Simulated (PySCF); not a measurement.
Computed properties of Ga(H)2(Me)(PH3) (CH₈GaP), SMILES P.[CH3][GaH2] (of its parts, which are bonded in the computed structure), neutral, multiplicity 1

Ga(H)2(Me)(PH3) (CH8GaP), SMILES P.[CH3][GaH2] (of its parts, which are bonded in the computed structure), neutral, multiplicity 1. Geometry: r2SCAN-D4/def2-SVP. The structure was generated by enumeration; whether it is a known compound was not checked. Other conformers were not sampled. All values are computed for the isolated molecule unless a solvent is named; none is compared with measurement here.

**Structure.** The optimised structure has Cs symmetry. All 27 harmonic modes at r2SCAN-D4/def2-SVP (PySCF) are real, so it is a minimum.

**Vibrations.** The strongest infrared lines (harmonic, unscaled, degenerate partners summed) lie at 1911 cm⁻¹ (265 km/mol, H 98 %), 722 cm⁻¹ (225 km/mol, H 85 %, C 12 %), 1921 cm⁻¹ (135 km/mol, H 99 %). The softest mode is at 80 cm⁻¹ and the zero-point energy is 47.2 kcal/mol.

**Electronic structure.** B3LYP/def2-TZVP (PySCF) places the frontier levels at -7.22 and -0.38 eV, a gap of 6.84 eV, and gives a dipole moment of 3.59 D and a mean polarisability of 74.1 bohr³. PBE/def2-TZVP (PySCF) at the same geometry gives -6.24 and -1.04 eV, so its gap is 1.64 eV narrower. An orbital gap is neither the optical nor the fundamental gap.

**Excitations.** TDA-PBE0/def2-SVPD (PySCF) has S1 at 6.25 eV (198 nm, f = 0.032, weak); the most intense of the 10 singlets computed lies at 6.92 eV (f = 0.06). T1 (TDA) is at 5.94 eV, 0.31 eV under S1. TDA-PBE/def2-SVPD (PySCF) puts S1 at 5.40 eV. No vertical singlet excitation falls in the visible range (under 3.1 eV).

**NMR.** GIAO shifts at KT2/pcSseg-1 (PySCF) (non-relativistic, atoms alike by connectivity averaged): ¹³C at -8.0 ppm against TMS; ¹H from 0.1 to 4.6 ppm against TMS.
